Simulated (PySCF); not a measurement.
Spectroscopy problems

- geometry from GFN2-xTB
- shieldings: GIAO PBE0/pcSseg-1
- program: PySCF 2.14.0 with density-fitted response routines
- gas phase, fast rotation and ring inversion assumed for equivalent nuclei, single conformer, non-relativistic Hamiltonian

Chemical shifts δ = σref − σ; TMS for 1H and 13C, all at this level. Splittings of carbon signals by F and P are missing where no couplings were computed. Where no couplings were computed, multiplicities follow the n + 1 count of equivalent neighbours, and m marks all less simple cases (inequivalent or close neighbours, rings, F or P nearby). Shifts are as computed. Against solution values, carbons near 30 ppm lie about +3 ppm off and those near 130 ppm about +5 ppm; carbons on Cl a further +6 ppm. Of 1211 compounds with measured shifts, 218 miss one by over three times the rms of a fit or turn the order of signals round; such compounds aren't used in these exercises. Carbons bonded to Cl come out too deshielded. OH and NH positions are gas-phase values without hydrogen bonding to other molecules.

**Question.** C4HClFN. 1H NMR (300 MHz, computed): δ 5.18 (m, 1H). 13C{1H} NMR (computed): δ 149.3, 112.0, 109.2, 74.8. Identify the compound.

**Answer.** SMILES N#CC1=C(Cl)[C@@H]1F. The formula gives 4 degrees of unsaturation (1 ring in the answer). 4 carbon signals for 4 carbons: no two carbons are equivalent. Carbon types of the structure: 3 × C, 1 × CH, which accounts for all hydrogens. δC 149.3, 109.2: fully substituted alkene carbon; as expected for a trigonal carbon in a double bond. δC 112.0: nitrile carbon; this is the usual window of a C≡N carbon, which has no attached hydrogen. δC 74.8: three-membered-ring carbon; deshielded by the electronegative neighbour. δH 5.18: hydrogen on a three-membered-ring carbon; its carbon carries F, an electronegative neighbour.

The data come from this structure; uniqueness wasn't tested.

**Question.** C4H9F3N2Si. 1H NMR (600 MHz, computed): δ 5.43 (s, 2H), 2.64 (q, 2H), 1.13 (t, 3H), 0.40 (br s, 2H). 13C{1H} NMR (computed): δ 174.0 (C), 125.1 (C), 34.7 (CH2), 10.5 (CH3). Give a structure.

**Answer.** `FC(/C(CC)=N\[SiH2]N)(F)F`. Rings plus π bonds: 1 (no ring in the answer). 4 carbon signals for 4 carbons: no two carbons are equivalent. Carbon types of the structure: 2 × C, 1 × CH2, 1 × CH3, leaving 4 H on heteroatoms. δC 174.0: C=N carbon. δC 125.1: CF3 carbon; 3 electronegative neighbours deshield it. δC 10.5: methyl carbon; a saturated carbon with 1 carbon neighbour and no heteroatom attached. δH 0.40: hydrogen on a nitrogen bonded to Si; exchangeable; this is the value without hydrogen bonding to other molecules.

The shifts were computed for this structure.

Run times: of two timed runs behind this (PBE0/pcSseg-1 NMR shielding; inputs of 8 to 19 atoms), the shorter took 19 s of wall time and the longer 83 s, on one thread of Arm Neoverse N1 or Intel Xeon Platinum 8488C. The hosts were shared with other jobs.
